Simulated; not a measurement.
Results of a calculation; reference values are marked as such.
Fe II, 25 electrons, occupied as [Ar] 3d6.25 4s0.75 (fractional occupations, a model configuration). Level of theory: scalar-relativistic Kohn-Sham, SCAN, spin-unpolarised, spherical densities, finite nucleus; meta-GGA in the generalised Kohn-Sham scheme; Fermi nuclear charge, rms radius 3.7377 fm (a radial shooting solver on a logarithmic mesh with Libxc functionals).

Unscreened Slater integrals over Kohn-Sham orbitals (cm^-1).

\begin{tabular}{lr}
integral & value \\ \hline
F0(4s,4s) & 71950 \\
F0(4s,3d) & 90189 \\
G2(4s,3d) & 12225 \\
F0(4s,3p) & 92773 \\
G1(4s,3p) & 5230.4 \\
F0(4s,3s) & 93167 \\
G0(4s,3s) & 3689.1 \\
F0(3d,3d) & 181890 \\
F2(3d,3d) & 81953 \\
F4(3d,3d) & 50583 \\
F0(3d,3p) & 202990 \\
F2(3d,3p) & 94148 \\
G1(3d,3p) & 116740 \\
G3(3d,3p) & 70223 \\
F0(3d,3s) & 207820 \\
G2(3d,3s) & 88071 \\
F0(3p,3p) & 230870 \\
F2(3p,3p) & 115520 \\
F0(3p,3s) & 237000 \\
G1(3p,3s) & 157190 \\
F0(3s,3s) & 243730 \\
\end{tabular}

Derived for the open shells (J is the average intra-shell exchange parameter used in DFT+U). 3d: Racah B = F2/49 - 5 F4/441 = 1099 cm^-1, C = 35 F4/441 = 4015 cm^-1, C/B = 3.65, F4/F2 = 0.617, J = (F2 + F4)/14 = 9467 cm^-1.

Timing: the run behind this took 0.08 s of wall time on one thread (processor not recorded).
